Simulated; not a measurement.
Q: The rutherfordium ion Rf4+, configuration [Rn] 5f14 (the NIST ground configuration). Method: scalar-relativistic Kohn-Sham, PBE, spin-polarised, spherical densities, point nucleus; computed with a radial shooting solver on a logarithmic mesh with Libxc functionals. Some entries of the table are withheld. Estimate them.

orbital  occ.  eigenvalue (eV)  <r^2> (bohr^2)
1s          2        -158356.0       0.0001797
2s          2              (1)        0.002643
2p          6        -24447.50        0.002577
3s          2        -8188.851         0.01705
3p          6        -6381.122         0.01950
3d         10              (2)         0.01646
4s          2        -2260.089         0.07683
4p          6        -1674.199         0.09386
4d         10        -1196.284          0.1013
4f         14        -725.6641         0.09406
5s          2        -565.0360          0.3072
5p          6        -375.2438          0.4039
5d         10        -208.3246          0.5376
6s          2        -116.4965           1.433
6p          6         -71.4758           2.270
5f         14              (3)           1.033
7s          0         -36.1495           7.335
6d          0         -35.9846             (4)

A: 
(1) 2s eigenvalue (eV): -31149.28
(2) 3d eigenvalue (eV): -5127.360
(3) 5f eigenvalue (eV): -56.2501
(4) 6d <r^2> (bohr^2): 4.648

The run behind this needed 0.41 s of wall time on one thread (processor not recorded).
